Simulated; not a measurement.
System: C$_{5}$H$_{6}$, charge 0, singlet. C5H6 (cyclopenta-1,3-diene, SMILES C1=CCC=C1).
B3LYP-D3(BJ)/def2-TZVP minimum from the program:
```
C
H 1 1.0967
H 1 1.0967 2 105.98
C 1 1.5009 2 111.95 3 -122.32
C 4 1.3437 1 109.10 2 -120.58
H 4 1.0795 5 126.87 1 180.00
H 5 1.0808 4 126.18 6 0.00
C 5 1.4651 7 124.53 4 180.00
C 8 1.3437 5 109.29 7 180.00
H 9 1.0795 8 126.87 5 180.00
H 8 1.0808 9 126.18 10 0.00
```

Quantity: atomisation energy (electronic, to ground-state atoms), in kcal/mol. Open shells are spin-unrestricted; no spin-orbit coupling. CBS(X,Y): correlation extrapolated as X^-3, Hartree-Fock from the larger set. A bracket is a step between two methods taken in the basis named. Functionals run without relativity, which enters their misses. Double hybrids freeze cores in their MP2 part. '+ core + X2C': CCSD(T) terms for core correlation (cc-pwCVTZ) and scalar relativity (cc-pVTZ-DK). For partners of very few electrons the exact lower level stands in for a higher one. The restricted determinant of C5H6 (C1=CCC=C1, singlet) is unstable towards broken spin symmetry in at least one set run.

CCSD(T)/CBS(cc-pVTZ,cc-pVQZ) + [CCSDT(Q) - CCSD(T)]/cc-pVDZ + core + X2C gives 1183.0 kcal/mol.

**Question.** How far off this value is PBE/def2-TZVPD, in which direction, and how far these levels: B3LYP/def2-TZVPD, PBE0/def2-TZVPD, wB97M-V/def2-TZVPD, B2PLYP/def2-TZVPD, CCSD(T)/CBS(cc-pVTZ,cc-pVQZ) + core + X2C?

**Answer.** PBE gives 1211.9 kcal/mol, 28.9 kcal/mol above it. Differences of the others: B3LYP/def2-TZVPD -11.2; PBE0/def2-TZVPD 9.3; wB97M-V/def2-TZVPD -1.0; B2PLYP/def2-TZVPD -15.1; CCSD(T)/CBS(cc-pVTZ,cc-pVQZ) + core + X2C -0.7 kcal/mol.
